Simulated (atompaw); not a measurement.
Pseudopotential generation for Sn: PAW (atompaw), LDA (PW92), scalar-relativistic.

The input file (atompaw 4.2.0.5):

```
Sn 50
LDA-PW scalarrelativistic loggrid 1500 logderivrange -3 5 201
5 5 4 0 0 0
5 1 2
0 0 0
c
c
c
c
v
c
c
c
v
c
c
2
2.85 2.65 1.95 2.15
y
1.7
n
y
2.15
n
y
0.45
y
1.05
n
custom polynom2 7 10 vanderbiltortho besselshape
3 0 vpsmatchnc
2.05
2.85
2.85
2.85
2.85
2.85
PWSCFOUT
UPFDX 0.0125d0 UPFXMIN -7.d0 UPFZMESH 50.d0
END
```

Command:

```bash
atompaw < Sn.input > Sn.log
```

The program printed (summary file):

```
Completed calculations for Sn (AE)

 Exchange-correlation type: LDA, Perdew-Wang correlation

 Radial integration grid is logarithmic
 r0 =   1.7396511E-04 h =   8.6982553E-03   n =      1500 rmax =   8.0000000E+01

 Scalar relativistic calculation

 AEatom converged in  29 iterations
   nz     =  50.00
   delta  =       5.959020637420E-17

 All Electron Orbital energies:
  n  l      occupancy      energy
  1  0      2.0000000E+00 -2.1300016E+03
  2  0      2.0000000E+00 -3.2162074E+02
  3  0      2.0000000E+00 -6.2024851E+01
  4  0      2.0000000E+00 -9.8236369E+00
  5  0      2.0000000E+00 -7.9456466E-01
  2  1      6.0000000E+00 -2.8889572E+02
  3  1      6.0000000E+00 -5.1330043E+01
  4  1      6.0000000E+00 -6.5827447E+00
  5  1      2.0000000E+00 -2.8426914E-01
  3  2      1.0000000E+01 -3.4815492E+01
  4  2      1.0000000E+01 -1.9039110E+00

 Total energy
   Total                    :   -12343.73400866323573

 ---
 Completed calculations for Sn (SC)

 Exchange-correlation type: LDA, Perdew-Wang correlation

 Radial integration grid is logarithmic
 r0 =   1.7396511E-04 h =   8.6982553E-03   n =      1500 rmax =   8.0000000E+01

 Scalar relativistic calculation

 SCatom converged in   1 iterations
   nz     =  50.00
   delta  =       1.998622080746E-18

 Valence Electron Orbital energies:
  n  l      occupancy      energy
   5  0      2.0000000E+00 -7.9456466E-01
   5  1      2.0000000E+00 -2.8426914E-01

 Total energy
   Total                    :   -12343.73400866287193
   Valence                  :     -322.80688365583666

 PAW parameters:
       lmax =            2
         rc =    2.8591838089372215
        irc =         1117
   rc_shape =    2.6669774122809535
    rc_vloc =    1.9499126970022849
    rc_core =    2.1644634609837570
   Vloc: VPS match (norm-conservation) with l= 3;e=   0.0000E+00
   Projector type: improved polynomial pseudization + Vanderbilt ortho.
   Bessel compensation charge shape zeroed at   2.6670E+00

 Number of basis functions     6
 No.   n  nodes  l      Energy         Cp coeff         Occ
  1    5    4    0   -0.7945647E+00  0.9289692E+00  0.2000000E+01
  2  999    5    0    0.1700000E+01  0.8359688E+00  0.0000000E+00
  3    5    3    1   -0.2842691E+00  0.2022559E+01  0.2000000E+01
  4  999    4    1    0.2150000E+01  0.4401450E+00  0.0000000E+00
  5  999    2    2    0.4500000E+00  0.1028711E+03  0.0000000E+00
  6  999    3    2    0.1050000E+01  0.6679152E+02  0.0000000E+00

 Eigenvalues of overlap operator (in the basis of projectors):
    1        1.03400899E+00
    2        1.09366189E+00
    3        1.97420854E+00
    4        1.32487588E+02
    5        1.94423380E+02
    6        7.15766967E+03

 Orbital leakage outside PAW augmentation regions
   orb  is_core?  %out_of_sphere
   1 0    T           0.00
   2 0    T           0.00
   3 0    T           0.00
   4 0    T           0.00
   5 0    F          25.34
   2 1    T           0.00
   3 1    T           0.00
   4 1    T           0.01
   5 1    F          54.90
   3 2    T           0.00
   4 2    T           0.47

 Summary of PAW energies
   Total valence energy     :   -322.80689995151266
   Smooth energy            :      0.96136428936327
   One center               :   -323.76826424087591
   Smooth kinetic           :      1.97364942783505
   Vloc energy              :     -1.51553499263788
   Smooth exch-corr         :     -4.71714792191056
   One-center xc            :   -314.04272634420920
```

Note: ghost states, extra bound levels that the all-electron valence spectrum of the same l lacks: s at -204.5 eV, p at -68.9 eV. A true bound ghost makes a file unfit for plane-wave use.

The run took about 2.8 s on one core of a shared server CPU.
